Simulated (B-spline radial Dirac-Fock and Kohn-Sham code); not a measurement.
# Magnetic form factor of the 5f shell of Fm¹⁹⁺

System: the Fm¹⁹⁺ ion, configuration [Xe] 4f14 5d10 5f1 6s2.

Method: Dirac-Fock orbitals of the configuration average with a finite nucleus. Computed with a radial B-spline solver. ⟨j_K⟩ is the integral of the 5f radial density with the spherical Bessel function j_K(4πsr), s = sin θ/λ.

Hund's rules give S = 1/2, L = 3, J = 5/2 for 5f1, so g = 0.857, and the dipole approximation is F = ⟨j0⟩ + C₂⟨j2⟩ with C₂ = (2 − g)/g = 1.333.

```csv
s (Å⁻¹),⟨j0⟩,⟨j2⟩,⟨j4⟩,⟨j6⟩,F (dipole)
0,1.0000,0.0000,0.0000,0.0000,1.0000
0.08,0.9664,0.0133,0.0001,0.0000,0.9842
0.09,0.9577,0.0168,0.0001,0.0000,0.9801
0.11,0.9374,0.0248,0.0002,0.0000,0.9704
0.14,0.9003,0.0391,0.0006,0.0000,0.9524
0.17,0.8561,0.0559,0.0012,0.0000,0.9306
0.2,0.8059,0.0745,0.0023,0.0000,0.9052
0.25,0.7119,0.1080,0.0052,0.0001,0.8558
0.3,0.6099,0.1419,0.0100,0.0004,0.7990
0.37,0.4643,0.1848,0.0203,0.0013,0.7106
0.45,0.3092,0.2203,0.0370,0.0034,0.6030
0.55,0.1525,0.2378,0.0630,0.0088,0.4695
0.67,0.0327,0.2201,0.0948,0.0201,0.3261
0.81,-0.0233,0.1649,0.1208,0.0385,0.1965
0.99,-0.0166,0.0832,0.1260,0.0632,0.0943
1.21,0.0221,0.0163,0.0971,0.0808,0.0438
1.47,0.0448,-0.0069,0.0491,0.0762,0.0355
```

Radial moments of the shell: ⟨r²⟩ = 0.7228, ⟨r⁴⟩ = 0.7729, ⟨r⁶⟩ = 1.125 in powers of bohr.
